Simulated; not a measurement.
System: C₂H₉NSi₂ (charge 0, singlet). 
Coordinates optimised at B3LYP-D3(BJ)/def2-TZVP:
SMILES: C=CN([SiH3])[SiH3]
```xyz
14

C      2.3752    -0.4160     0.2965
C      1.3715     0.4572     0.2010
N      0.0152     0.1590    -0.0027
Si    -0.4924    -1.5046    -0.1829
Si    -1.1722     1.4410    -0.0366
H      2.2390    -1.4880     0.2309
H      3.3830    -0.0592     0.4464
H      1.5875     1.5178     0.2798
H     -1.9598    -1.4491    -0.3660
H     -0.1655    -2.3026     1.0203
H      0.1460    -2.1338    -1.3606
H     -0.4342     2.7224     0.0108
H     -1.9823     1.3653    -1.2733
H     -2.0956     1.3571     1.1194
```

Quantity: atomisation energy (electronic, to ground-state atoms); the coupled-cluster value holds the core correlation from cc-pwCVTZ, in kcal/mol. Valence correlation only, unless marked. UHF or UKS for open shells. No spin-orbit coupling. Non-relativistic. CBS marks a two-point X^-3 extrapolation of the correlation energy; Hartree-Fock from the larger set.

Level to compare with: CCSD(T)/CBS(cc-pV(T+d)Z,cc-pV(Q+d)Z) plus the core term, 1183.5 kcal/mol. It is a level with limits of its own, and the differences hold the functionals' basis error too.

**Question.** Rank these functionals by how close they come to CCSD(T)/CBS(cc-pV(T+d)Z,cc-pV(Q+d)Z), closest first: BHLYP/def2-TZVPD; BLYP/def2-TZVPD; HSE06/def2-TZVPD.

**Answer.** HSE06/def2-TZVPD (screened hybrid, 1169.2 kcal/mol, difference -14.3), BLYP/def2-TZVPD (GGA, 1159.0 kcal/mol, difference -24.5), BHLYP/def2-TZVPD (global hybrid, 1149.4 kcal/mol, difference -34.1)
